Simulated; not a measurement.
Reaction: BH2SeCl (SMILES ClB[SeH]) → BHSeCl (SMILES ClB[Se], doublet) + H (doublet) (the H-Se bond breaks)
Each species at its own B3LYP-D3(BJ)/def2-TZVP minimum.

Total energies in hartree. Radicals and triplets start from unrestricted determinants; spin-orbit coupling is neglected. Correlated methods leave the cores frozen (noble-gas shells, and filled d and f shells in the p block). No relativity. For partners of very few electrons the exact lower level stands in for a higher one.

```csv
species,HF/def2-TZVPP,CCSD(T)/def2-TZVPP,HF/def2-QZVPP,CCSD(T)/def2-QZVPP,CCSD(T)/def2-SVP,CCSDT(Q)/def2-SVP
1: BH2SeCl (SMILES ClB[SeH]),-2885.27163,-2885.77972,-2885.33257,-2885.87909,-2885.17742,-2885.17908
"2: BHSeCl (SMILES ClB[Se], doublet)",-2884.67963,-2885.15011,-2884.74043,-2885.24757,-2884.55328,-2884.55498
3: H (doublet),-0.49981,-0.49981,-0.49998,-0.49998,-0.49928,-0.49928
```

Question: Work out the bond dissociation energy (electronic) in kcal/mol: take Hartree-Fock from def2-QZVPP, extrapolate the CCSD(T) correlation energy as X^-3 (X = 3, 4), and add CCSDT(Q) - CCSD(T) in def2-SVP. 1 hartree = 627.51 kcal/mol.

Answer: 
Species 1: correlation (64·(-0.54652) - 27·(-0.50809))/37 = -0.57456; step -0.00166; E1 = -2885.33257 + (-0.57456) + (-0.00166) = -2885.90879
Species 2: correlation (64·(-0.50714) - 27·(-0.47048))/37 = -0.53389; step -0.00170; E2 = -2884.74043 + (-0.53389) + (-0.00170) = -2885.27602
Species 3: correlation (64·(0.00000) - 27·(0.00000))/37 = 0.00000; step +0.00000; E3 = -0.49998 + (0.00000) + (+0.00000) = -0.49998
-1·E1 +1·E2 +1·E3 = 0.13279 hartree = 83.3 kcal/mol.
